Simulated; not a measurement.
Species: Re+. Configuration: [Xe] 4f14 5d5 6s1 (the NIST ground configuration).

Calculated with a radial shooting solver on a logarithmic mesh with Libxc functionals: Dirac Kohn-Sham, PBE, spin-unpolarised, spherical densities, point nucleus; open shells are shared between the two j in proportion to 2j + 1.

Energy parts (eV):
total: -454904.65
kinetic: 514573.91
electron-nucleus: -1137638.94
Hartree: 177214.02
exchange-correlation: -9053.64

Orbitals (lengths in bohr, moments of r in powers of bohr; <r^-3> diverges for s and p1/2; r(max) is where P^2 peaks):
orbital,occ.,eigenvalue (eV),<1/r>,<r^-3>,r(max),small-component weight
1s1/2,2,-71571.05,88.81,-,0.01123,8.03e-02
2s1/2,2,-12406.39,21.65,-,0.06471,1.82e-02
2p1/2,2,-11869.87,21.60,-,0.04802,1.83e-02
2p3/2,4,-10430.00,18.04,17100,0.05496,1.65e-02
3s1/2,2,-2878.038,7.946,-,0.1822,6.02e-03
3p1/2,2,-2638.916,7.858,-,0.1705,5.96e-03
3p3/2,4,-2326.222,6.936,3891,0.1847,5.43e-03
3d3/2,4,-1925.345,6.830,674.1,0.1445,5.32e-03
3d5/2,6,-1857.482,6.614,570.6,0.1485,5.17e-03
4s1/2,2,-606.7289,3.343,-,0.4130,1.99e-03
4p1/2,2,-507.0176,3.232,-,0.4125,1.90e-03
4p3/2,4,-434.0730,2.911,908.6,0.4423,1.70e-03
4d3/2,4,-270.5672,2.699,138.6,0.4382,1.50e-03
4d5/2,6,-257.0917,2.622,114.8,0.4476,1.45e-03
5s1/2,2,-92.8169,1.306,-,0.9386,4.56e-04
5p1/2,2,-62.7214,1.176,-,1.004,3.78e-04
5p3/2,4,-51.7553,1.061,133.9,1.087,3.22e-04
4f5/2,6,-51.3444,2.180,21.57,0.4144,1.05e-03
4f7/2,8,-48.8330,2.148,20.54,0.4193,1.03e-03
5d3/2,2,-13.5047,0.7243,9.917,1.391,1.53e-04
6s1/2,1,-12.6841,0.4427,-,2.479,6.12e-05
5d5/2,3,-12.5763,0.6964,7.892,1.435,1.43e-04
6p1/2,0,-7.6014,0.3494,-,3.033,3.77e-05
6p3/2,0,-6.7401,0.3190,10.55,3.323,3.20e-05

The highest occupied level is 5d5/2 at -12.576 eV. For comparison, the ionisation energy in NIST's Atomic Spectra Database is 16.6 eV (semi-empirical). In exact Kohn-Sham theory the highest level is minus the ionisation energy, but local and semilocal functionals leave it too shallow, through self-interaction and a potential that decays too fast; potentials with the right tail come closer. Summed over all electrons, <r^2> = 53.59 bohr^2, which gives a Langevin (diamagnetic) susceptibility term of -42.4 x 10^-6 cm^3/mol. The density falls to 0.001 e/bohr^3 at r = 4.24 bohr.

Beside tabulated values, note that spin-unpolarised runs miss the spin-polarisation part of the exchange energy of open shells.

Time and hardware: the run behind this took 0.27 s of wall time on one thread (processor not recorded).
